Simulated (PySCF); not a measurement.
Match the calculated data to a structure.

All candidates are C6H7N3.

| technique | computed result |
| --- | --- |
| Rotational structure | rotational constants A, B, C: 5.406, 1.087, 0.910 GHz [GFN2-xTB] |
| UV, first state | lowest singlet excitation: 3.14 eV (395 nm, f = 0.004) [TDDFT wB97X-D/def2-SVPD] |
| Triplet | lowest triplet excitation (Tamm–Dancoff): 2.51 eV [TDA wB97X-D/def2-SVPD] |
| 13C NMR | chemical shifts (computed TMS as zero) by class: 167.0 (1 C), 161.5 (1 C), 153.3 (1 C), 143.3 (1 C), 134.4 (1 C), 22.3 (1 C) ppm [GIAO PBE0/pcSseg-1] |
| 1H NMR | chemical shifts (computed TMS as zero) by class: 8.62 (1 H), 7.59 (1 H), 7.50 (1 H), 6.32 (1 H), 2.89 (3 H) ppm [GIAO PBE0/pcSseg-1] |
| NMR, other nuclei | isotropic shieldings of nuclei other than C and H, by class: -213 (1 N), -168 (1 N), -51 (1 N) ppm [GIAO PBE0/pcSseg-1] |
| Polarisability | 94.3 au [wB97X-D/def2-SVPD] |

Gas-phase values; electronic properties from PySCF, density fitting. Levels stand in brackets. The structure is a single GFN2-xTB conformer in the gas phase; no vibrational or solvent corrections. NMR classes are plain means over equivalent atoms (diastereotopic ones count apart unless rotation or inversion swaps them), as if these changed places fast.

Question: Which candidate is it?
A. `C=Cc1cc(C)nnn1`
B. `c1nncc(C2CC2)n1`
C. `C=Cc1nncnc1C`
D. `C=Cc1ncc(C)nn1`

Answer: D. It is `C=Cc1ncc(C)nn1`. Numbering: `[CH2:1]=[CH:2][c:3]1[n:4][cH:5][c:6]([CH3:7])[n:8][n:9]1`. Its formula, C6H7N3, gives 5 degrees of unsaturation: 1 ring and 4 π bonds in the structure found (Kekulé form). 6 carbons fall into 6 classes; from least to most shielded: substituted aromatic carbon [C3] (167.0 ppm), substituted aromatic carbon [C6] (161.5 ppm), aromatic CH next to a ring nitrogen [C5] (153.3 ppm), alkene CH carbon [C2] (143.3 ppm), terminal =CH2 carbon [C1] (134.4 ppm), benzylic-type carbon [C7] (22.3 ppm). Hydrogen classes from least to most shielded: 1 H on an aromatic CH next to a ring nitrogen, C5 (8.62 ppm), 1 H on an alkene CH carbon, C2 (7.59 ppm), 1 H on a terminal =CH2 carbon, C1 (7.50 ppm), 1 H on a terminal =CH2 carbon, C1 (6.32 ppm), 3 H on a benzylic-type carbon, C7 (2.89 ppm). The other shieldings belong to: -213 ppm, pyridine-type nitrogen [N8]; -168 ppm, pyridine-type nitrogen [N9]; -51 ppm, pyridine-type nitrogen [N4]. The optimised geometry has point group Cs and is an asymmetric top.

The others, at the same levels:
- `C=Cc1nncnc1C` fails: its computed 13C shifts are 160.8 (1 C), 160.5 (1 C), 159.8 (1 C), 134.8 (1 C), 132.9 (1 C), 23.7 (1 C) ppm, 1H shifts are 9.67 (1 H), 8.12 (1 H), 7.13 (1 H), 6.19 (1 H), 2.70 (3 H) ppm and static isotropic polarisability is 92.1 au (against 94.3 au).
- `c1nncc(C2CC2)n1` fails: it has 5 carbon classes against 6; its computed 13C shifts are 169.8 (1 C), 162.3 (1 C), 156.8 (1 C), 17.9 (2 C), 17.5 (1 C) ppm, 1H shifts are 9.71 (1 H), 9.67 (1 H), 1.72 (1 H), 1.41 (2 H), 1.25 (2 H) ppm and static isotropic polarisability is 86.1 au (against 94.3 au).
- `C=Cc1cc(C)nnn1` fails: its computed 13C shifts are 163.2 (1 C), 156.1 (1 C), 139.8 (1 C), 136.5 (1 C), 120.6 (1 C), 24.6 (1 C) ppm, 1H shifts are 8.27 (1 H), 6.81 (1 H), 6.81 (1 H), 6.34 (1 H), 2.88 (3 H) ppm and rotational constant A is 4.167 GHz (against 5.406 GHz).

Each candidate is one conformer, not necessarily the lowest. Dipoles, sizes and rotational constants follow the conformer. The torsions of the flexible species, by atom-mapped SMILES:
- `[CH2:1]=[CH:2][c:3]1[n:4][cH:5][c:6]([CH3:7])[n:8][n:9]1`: C1–C2–C3–N4 0°
- `[CH2:1]=[CH:2][c:3]1[n:4][n:5][cH:6][n:7][c:8]1[CH3:9]`: C1–C2–C3–N4 0°
- `[cH:1]1[n:2][n:3][cH:4][c:5]([CH:6]2[CH2:7][CH2:8]2)[n:9]1`: C4–C5–C6–C7 -145°
- `[CH2:1]=[CH:2][c:3]1[cH:4][c:5]([CH3:6])[n:7][n:8][n:9]1`: C1–C2–C3–C4 180°

Time and hardware: 8 timed runs behind this (inputs of 16 atoms) took 27 s to 2.3 min of wall time each (median 64 s), on one thread of Arm Neoverse V1 or Arm Neoverse V2 (where recorded). Of these: PBE0/pcSseg-1 NMR shielding (4 runs), 27 to 91 s each; TDDFT wB97X-D/def2-SVPD (3 runs), 54 s to 2.3 min each. This isn't a like-for-like benchmark. Some hosts were shared with other jobs, which can slow a run.
